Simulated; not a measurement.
Ideal-gas functions of `[CH3][SnH]([OH])[F]` at 500 K and 1 bar, from a frequency run at PBE0-D4/def2-TZVP.

Molar mass 170.76 g/mol, point group C1 (symmetry number 1), electronic degeneracy 1, moments of inertia 112.3, 122.869, 181.467 u Å². Harmonic wavenumbers (cm⁻¹, unscaled): 59, 106, 141, 164, 200, 540, 551, 557, 609, 638, 772, 779, 846, 1229, 1447, 1449, 1984, 3073, 3174, 3174, 3896.

Use S(trans) = R[1.5 ln M + 2.5 ln T − 1.1517]; rotational temperatures θ = 24.2544 K / I; S(rot) = R[ln(√π/σ · √(T³/θAθBθC)) + 1.5]; for each mode x = 1.438777 ν̃/T, S = R[x/(eˣ − 1) − ln(1 − e⁻ˣ)] and H = RT x/(eˣ − 1); 1 cm⁻¹ = 0.0119627 kJ/mol; R = 8.31446 J/(mol·K).

**Question.** By hand: the entropy, in J/(mol·K).

**Answer.** Translation 183.7. Rotation: θ = 0.216, 0.1974, 0.1337 K, giving 116.2. Vibration, mode by mode: 23.07, 18.22, 15.87, 14.63, 13.02, 5.44, 5.30, 5.23, 4.64, 4.34, 3.20, 3.15, 2.71, 1.13, 0.68, 0.67, 0.19, 0.01, 0.01, 0.01, 0.00, in all 121.5. Electronic 0.0. Sum 421.4 J/(mol·K).

**Question.** By hand: H − E and G − E in kJ/mol, counted from the electronic energy.

**Answer.** Zero-point energy ½ × 25388 × 0.0119627 = 151.9; thermal vibration 29.4; translation, rotation and pV give 4 RT = 16.6. H − E = 197.9 kJ/mol, and G − E = 197.9 − 500 × 421.4/1000 = -12.8 kJ/mol.

Vibration gives 29 % of the entropy, 57.2 J/(mol·K) of it from the modes under 150 cm⁻¹: soft modes count most, and the harmonic formula is weakest for them. The sum counts one conformer and one mirror image; others add a mixing term.

Wall-clock times of runs on this molecule (9 atoms): PBE0-D4/def2-TZVP relaxation, 24 s; PBE0-D4/def2-TZVP vibrational analysis, 81 s. They ran on 4 threads (processor not recorded). The program was a development build.
